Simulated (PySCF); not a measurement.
O2P2. Atoms are numbered in the order given.

```xyz
4

P      0.0000     0.0000     1.2608
P      0.0000     0.0000    -1.2608
O      0.0000    -1.1126     0.0000
O      0.0000     1.1126     0.0000
```

Geometry optimised at B3LYP-D3(BJ)/def2-SVP.

Computed with PBE/def2-TZVPD in PySCF.

Mulliken values depend strongly on the basis, most of all with diffuse functions as here. ESP charges are fitted to the potential on shells at 1.4 to 2.0 van der Waals radii. Atomic charges (e):

```tsv
atom	Mulliken	ESP fit	IAO	meta-Löwdin
P1	0.24	0.13	(withheld)	0.58
P2	0.24	0.13	(withheld)	0.58
O3	-0.24	-0.13	(withheld)	-0.58
O4	-0.24	-0.13	(withheld)	-0.58
```

Task: Some entries are withheld; supply them. (An estimate is asked for; the answer gives what the named calculation found.)

Result: 
- P1, IAO: 0.64
- P2, IAO: 0.64
- O3, IAO: -0.64
- O4, IAO: -0.64
